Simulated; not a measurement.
Reactions of CH$_{5}$ClOSn, SMILES `[CH3][SnH]([OH])[Cl]`.

Program: an electronic-structure code. Geometries: PBE0-D4/def2-TZVP. ΔE: electronic, gas phase. CCSD(T)/CBS is the MP2 limit (def2-TZVPP, def2-QZVPP) plus CCSD(T) − MP2 in def2-TZVPP, frozen cores. This one scheme is used for every species, atoms too. No spin–orbit coupling; open shells (•) take unrestricted orbitals. def2 core potentials past Kr. Bonds to Br, Sn are less sure, by a few kJ/mol each and by 10 to 20 or more in all where they break to atoms, as the def2 sets lack core-valence functions. Scalar relativity is left out up to krypton. One conformer a species, not always the lowest.

Problem. Order these by ΔE at CCSD(T)/CBS, lowest first. (Best estimate.)
A. `[CH3][SnH]([OH])[Cl]` + NH₃ → `[CH3][SnH]([NH2])[Cl]` + H₂O
B. `[CH3][SnH]([OH])[Cl]` + HBr → `[CH3][SnH]([OH])[Br]` + HCl
C. `[CH3][SnH]([OH])[Cl]` + H–F → `[CH3][SnH]([OH])[F]` + HCl
D. `[CH3][SnH]([OH])[Cl]` → HCl + `[CH3][Sn][OH]`
E. `[CH3][SnH]([OH])[Cl]` + `CO[SiH2][SnH3]` → `C[O][SnH]([OH])[Cl]` + `C[SiH2][SnH3]`
F. `[CH3][SnH]([OH])[Cl]` + `N[CH2][SnH3]` → `CN[CH2][SnH3]` + `[OH][SnH2][Cl]`
G. `[CH3][SnH]([OH])[Cl]` → H• + `[CH3][Sn]([OH])[Cl]`•
H. `[CH3][SnH]([OH])[Cl]` + SiH₄ → `[CH3][SnH]([SiH3])[Cl]` + H₂O

Solution. B (-15.2 kJ/mol), H (-0.1 kJ/mol), A (+28.9 kJ/mol), C (+37.0 kJ/mol), E (+52.6 kJ/mol), F (+69.6 kJ/mol), D (+125.8 kJ/mol), G (+324.1 kJ/mol).

Largest T1 diagnostic: 0.016, for `[CH3][Sn][OH]`.

Wall times of runs on species here (2 to 13 atoms): PBE0-D4/def2-TZVPP single point (19 runs), 0.15 to 7.5 s each; PBE0-D4/def2-TZVP vibrational analysis (16 runs), 0.8 s to 3 min each. They ran on 2 to 4 threads of various AMD EPYC, Arm Neoverse and Intel Xeon processors (where recorded). Some hosts were shared with other jobs. The program was a development build.
